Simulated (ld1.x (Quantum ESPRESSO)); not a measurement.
Building the TM potential for Eu (PBE, scalar-relativistic).

The input file (ld1.x (Quantum ESPRESSO) 7.5):

```
&input
   title='Eu', zed=63., rel=1, dft='PBE', iswitch=3,
   config='[Xe] 4f6 5d1.5 6s1.5 6p0',
   nld=3, rlderiv=2.85, eminld=-5.0, emaxld=5.0, deld=0.02
 /
 &inputp
   pseudotype=2, tm=.true., lloc=2,
   nlcc=.false.,
   file_pseudopw='Eu.UPF', file_wfcaegen='ae.wfc', file_wfcncgen='nc.wfc', file_beta='beta', file_chi='chi'
 /
3
5S  1  0   2.00   0.00  2.10  2.10  0.0
5P  2  1   6.00   0.00  2.60  2.60  0.0
5D  3  2   1.50   0.00  0.75  0.75  0.0
 &test
   configts(1)='5s2 5p6 5d1.5 6s1.5 6p0'
 /
```

Command:

```bash
ld1.x < Eu.in > Eu.out
```

Resulting log (shortened: banner, matrices, multipoles, cross overlaps and the repeated all-electron block are left out):

```
[... start of the log left out ...]
     ------------------------ End of All-electron run ------------------------

     --------------------- Generating NC pseudopotential ---------------------

      Generating local pot.: lloc=2, matching radius rcloc =   0.7500

      Wfc   5S  rcut= 2.079  Using Troullier-Martins method

      Wfc   5P  rcut= 2.604  Using Troullier-Martins method

       Warning: n=3, l=2 expected 0 nodes, found 1
       Setting wfc to zero for this iteration
       (This warning will only be printed once per wavefunction)

     ------------------- End of pseudopotential generation -------------------

     Computing logarithmic derivative in   2.85947

       Warning: n=2, l=1 expected 0 nodes, found 1
       Setting wfc to zero for this iteration
       (This warning will only be printed once per wavefunction)

       Warning: n=1, l=0 expected 0 nodes, found 1
       Setting wfc to zero for this iteration
       (This warning will only be printed once per wavefunction)

       Warning: n=2, l=0 expected 1 nodes, found 2
       Setting wfc to zero for this iteration
       (This warning will only be printed once per wavefunction)

 %%%%%%%%%%%%%%%%%%%%%%%%%%%%%%%%%%%%%%%%%%%%%%%%%%%%%%%%%%%%%%%%%%%%%%%%%%%%%%
     Error in routine run_pseudo (1):
     Errors in PS-KS equation
 %%%%%%%%%%%%%%%%%%%%%%%%%%%%%%%%%%%%%%%%%%%%%%%%%%%%%%%%%%%%%%%%%%%%%%%%%%%%%%

     stopping ...
```

The run stopped because the pseudo-atom solver did not find the valence states with the expected number of nodes, which is the usual sign of a ghost state.

The run took about 0.7 s on one core of a shared server CPU.
